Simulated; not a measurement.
Cn, configuration [Rn] 5f14 6d10 7s2 (a chosen configuration; the ground configuration is not known).

Calculated with a radial shooting solver on a logarithmic mesh with Libxc functionals: scalar-relativistic Kohn-Sham, LDA (Slater exchange, Perdew-Wang correlation), spin-polarised, spherical densities, finite nucleus; Fermi nuclear charge, rms radius 6.07 fm (estimated from 0.836 A^(1/3) + 0.57 fm); hard spherical wall at 7 bohr.

Energy parts (hartree):
| part | energy |
|---|---|
| total | -46886.9210 |
| kinetic | 62011.0923 |
| electron-nucleus | -124956.1000 |
| Hartree | 16718.9679 |
| exchange-correlation | -660.8811 |

Orbitals (lengths in bohr, moments of r in powers of bohr; r(90%) holds 90 % of the orbital's charge):
orbital  occ.  eigenvalue (hartree)   <1/r>       <r>  r(90%)
1s          2             -7056.170   186.9  0.009816  0.0187
2s          2             -1436.195   44.13   0.04122  0.0653
2p          6             -1079.776   31.37   0.04157  0.0685
3s          2             -384.6388   15.72    0.1076   0.159
3p          6             -289.5615   12.28    0.1173   0.176
3d         10             -231.6922   11.04    0.1083   0.167
4s          2             -109.5807   6.873    0.2296   0.328
4p          6             -78.81462   5.578    0.2579   0.371
4d         10             -56.81383   4.988    0.2664   0.392
4f         14             -36.36867   4.628    0.2528   0.384
5s          2             -28.25693   3.261    0.4528   0.637
5p          6             -17.98900   2.661    0.5245   0.742
5d         10              -9.98131   2.270    0.5922   0.853
5f         14              -2.66810   1.829    0.7096    1.07
6s          2              -4.99897   1.478    0.9267    1.30
6p          6              -2.25578   1.131     1.165    1.66
6d         10              -0.30227  0.7452     1.750    2.69
6f          0               0.35844  0.2481     4.373    5.71
7s          2              -0.34727  0.5200     2.440    3.59
7p          0              -0.00599  0.3396     3.525    5.01
7d          0               0.24500  0.2859     4.326    5.70

The highest occupied level is 6d at -8.225 eV. The pressure on the wall is 0.192 GPa. The density falls to 0.001 e/bohr^3 at r = 4.29 bohr. Summed over all electrons, <r^2> = 77.60 bohr^2, which gives a Langevin (diamagnetic) susceptibility term of -61.5 x 10^-6 cm^3/mol. The electron density at the nucleus is 4.034e+07 e/bohr^3 (large components only).

Run on one thread of a shared host, so times are rough (Arm Neoverse N1): 0.46 s of CPU time, 0.46 s wall, 14 iterations on 1971 mesh points.
